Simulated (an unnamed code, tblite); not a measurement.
Removing an electron: InEt2(nPr) (C₇H₁₇In). Total charge 0; singlet. Geometry: PBE-D4/def2-SVP. The unnamed code, gas phase; energy differences of separate SCF runs; the oxidised species was run as a doublet alone.

```xyz
25

In    0.3867    0.5479    0.1745
C     1.9065   -0.2422    1.5835
C     2.0142    0.5956    2.8652
H     2.8813   -0.2722    1.0524
H     1.6380   -1.2927    1.8232
H     2.7806    0.1933    3.5651
H     2.2998    1.6490    2.6569
H     1.0576    0.6265    3.4295
C     0.9801    2.0342   -1.3601
C     1.6692    1.3874   -2.5698
H     1.6555    2.7699   -0.8737
H     0.0715    2.5897   -1.6733
H     1.9784    2.1408   -3.3288
H     2.5879    0.8322   -2.2832
H     1.0072    0.6657   -3.0948
C    -1.6928   -0.2112    0.2603
C    -1.8562   -1.5742   -0.4301
C    -3.2911   -2.1151   -0.3769
H    -2.3613    0.5434   -0.2074
H    -1.9894   -0.2852    1.3296
H    -1.1725   -2.3218    0.0325
H    -1.5401   -1.5052   -1.4960
H    -3.9982   -1.4159   -0.8708
H    -3.3827   -3.1002   -0.8809
H    -3.6302   -2.2395    0.6731
```

In the def2 sets In takes a core potential; there is no spin–orbit coupling. The xTB rows come from tblite.

```json
{"level": "GFN1-xTB", "−HOMO (eV)": "10.24", "vertical IE (eV)": "12.49", "−LUMO (eV)": "5.54", "HOMO–LUMO gap (eV)": "4.70"}
{"level": "GFN2-xTB", "−HOMO (eV)": "9.58", "vertical IE (eV)": "11.91", "−LUMO (eV)": "6.08", "HOMO–LUMO gap (eV)": "3.50"}
{"level": "PBE0-D4/def2-TZVP", "−HOMO (eV)": "6.38", "vertical IE (eV)": "8.00", "−LUMO (eV)": "1.08", "HOMO–LUMO gap (eV)": "5.29"}
{"level": "BHLYP-D4/def2-TZVP", "−HOMO (eV)": "7.38", "vertical IE (eV)": "8.07", "−LUMO (eV)": "0.46", "HOMO–LUMO gap (eV)": "6.92"}
```

Relaxing the oxidised species (PBE-D4/def2-SVP) changes its energy by -0.79 eV at PBE0-D4/def2-TZVP, so the adiabatic ionisation energy to this nearest minimum is 7.21 eV.  Run but left out: PBE-D4/def2-TZVP (charge +1 doublet: an occupied level 0.26 eV above an empty one).  Raw xTB energy differences between charge states are shifted by several eV; the methods need an empirical correction for them.

Wall time of the runs with 25 atoms in the input: PBE0-D4/def2-TZVP single point in the unnamed code (3 runs), 9 s to 1.9 min each on 4 threads; BHLYP-D4/def2-TZVP single point in the unnamed code (2 runs), 16 to 96 s each on 4 threads. They ran on Arm Neoverse V2. The times give a sense of scale, and aren't a controlled comparison. The hosts were shared, so the times are rough. The unnamed code was a development build.
